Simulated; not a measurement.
C2H9NSi2 can be A, `C[SiH2][SiH2]C=N`, or B, `C=N[SiH](C)[SiH3]`.

Calculated with an electronic-structure code (gas phase, PBE0-D4/def2-TZVP geometries, no zero-point term in ΔE). CCSD(T)/CBS is the MP2 limit (def2-TZVPP, def2-QZVPP) plus CCSD(T) − MP2 in def2-TZVPP, frozen cores. DFT in def2-TZVPP. B3LYP here is the variant with VWN-RPA as its local correlation; programs differ in this. One conformer a species, not always the lowest.

(1) Which isomer does CCSD(T)/CBS put lower? Give the gap. (Estimate.)

(2) Give E(B) − E(A) in kcal/mol with ωB97M-V, MP2/def2-TZVPP, CCSD(T)/def2-TZVPP, B2PLYP, PBE0-D4, HF/def2-TZVPP, B3LYP-D4. (An estimate is asked.)

Largest T1 diagnostic: 0.013.

Answers

(1) The program gave: B, by 10.0 kcal/mol.

(2) Computed: ωB97M-V -10.0, MP2/def2-TZVPP -11.0, CCSD(T)/def2-TZVPP -9.9, B2PLYP -10.9, PBE0-D4 -9.6, HF/def2-TZVPP -12.2, B3LYP-D4 -10.8. None reverses the order clearly.

In def2-TZVPP, CCSD(T) changes the Hartree–Fock value by +2.4 kcal/mol (the triples alone add +0.2 kcal/mol) and MP2 changes it by +1.3 kcal/mol.

Wall-clock times of runs on species here (14 atoms): PBE0-D4/def2-TZVPP single point (2 runs), 4.8 to 7 s each; CCSD(T)/def2-TZVPP single point (2 runs), 15 to 22 min each. They ran on 4 threads of Arm Neoverse N1 or Arm Neoverse V1. The hosts were shared with other jobs. The program was a development build.
